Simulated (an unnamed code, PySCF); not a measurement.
Pulling on the Pb1–H2 bond in CH4OPb (SMILES C[O][PbH]) (multiplicity 1 held, fragments rigid). Energies count from the point at 1.878 Å.
Geometry at that point (charge 0, multiplicity 1):
```xyz
7

Pb    -0.18088    -0.24648     0.34041
H     -1.22800    -0.74184    -1.13818
O      1.00529     1.06933    -0.77911
C      0.89711     1.34866    -2.15569
H      0.71053     2.41845    -2.30634
H      1.83700     1.10003    -2.66239
H      0.08796     0.78793    -2.63935
```

```csv
level,energy at R = 6.011 Å (kcal/mol),cost
U-HF/LANL2DZ,41.24,-
U-HF/def2-TZVPP,40.58,-
R-PBE/def2-TZVPP,81.12,×1
U-PBE/def2-TZVPP,61.37,-
R-r2SCAN/def2-TZVPP,88.52,×2
R-B3LYP/def2-TZVPP,89.64,×2
U-B3LYP/def2-TZVPP,62.62,-
R-wB97X-V/def2-TZVPP,120.00,×2
U-wB97X-V/def2-TZVPP,63.36,-
R-MP2/def2-TZVPP,88.10,-
U-MP2/def2-TZVPP,57.14,-
R-SCS-MP2/def2-TZVPP,81.18,-
U-SCS-MP2/def2-TZVPP,59.81,-
U-CCSD/def2-TZVPP,60.63,-
R-CCSD(T)/def2-TZVPP,40.44,×9
"CASSCF(2,2)/def2-TZVPP",53.22,-
"SC-NEVPT2 on CASSCF(2,2)/def2-TZVPP",57.92,-
"FIC-NEVPT4(SD) on CASSCF(2,2)/def2-TZVPP",60.67,-
"FIC-MRCISD on CASSCF(2,2)/def2-TZVPP",59.69,-
"FIC-MRCISD+Q on CASSCF(2,2)/def2-TZVPP",61.20,-
```

The rows run from 40.44 (R-CCSD(T)/def2-TZVPP) to 120.00 kcal/mol (R-wB97X-V/def2-TZVPP). The low R-CCSD(T) value is a failure of restricted coupled cluster at a broken bond, where the perturbative triples overshoot, and is not the bond's true energy (U-CCSD gives 60.63 and FIC-MRCISD+Q 61.20). The 3 U-functionals in def2-TZVPP without D3 or D4 span 1.99, from U-PBE to U-wB97X-V.

R- and RO- levels are restricted; in cc, def2 and unpolarised 6-31G sets they are followed outwards from rest. Unrestricted levels (U-) break spin symmetry where that is lower. Active spaces are followed from a long bond inwards. Curves can end on different states.

Cores are frozen in the correlated methods. Filled d and f shells under p-block atoms count as core. Rows in LANL2DZ carry no dispersion term and start afresh at each structure. LANL2DZ brings its own core potentials from Na on.

Doubts at one or more of the structures used: a spin-contaminated determinant (U-HF/LANL2DZ, U-HF/def2-TZVPP, U-PBE/def2-TZVPP, U-B3LYP/def2-TZVPP, U-wB97X-V/def2-TZVPP, U-MP2/def2-TZVPP, U-SCS-MP2/def2-TZVPP, U-CCSD/def2-TZVPP); a restricted determinant that unrestricted orbitals would lower (R-PBE/def2-TZVPP, R-r2SCAN/def2-TZVPP, R-B3LYP/def2-TZVPP, R-wB97X-V/def2-TZVPP, R-MP2/def2-TZVPP, R-SCS-MP2/def2-TZVPP, R-CCSD(T)/def2-TZVPP); other coupled-cluster roots lie near (R-CCSD(T)/def2-TZVPP); T1 above 0.05 (R-CCSD(T)/def2-TZVPP).

Run with the unnamed code (Gaussian basis) for Hartree–Fock, density functionals and correlated methods; PySCF for LANL2DZ rows.  In def2 rows elements past Kr take small-core potentials, without spin–orbit coupling.

Costs are rough ratios of core time to R-PBE/def2-TZVPP (about 6 s over the structures, on one shared machine); a dash marks a level with no comparable run of its own.

The unnamed code is a first-principles code.
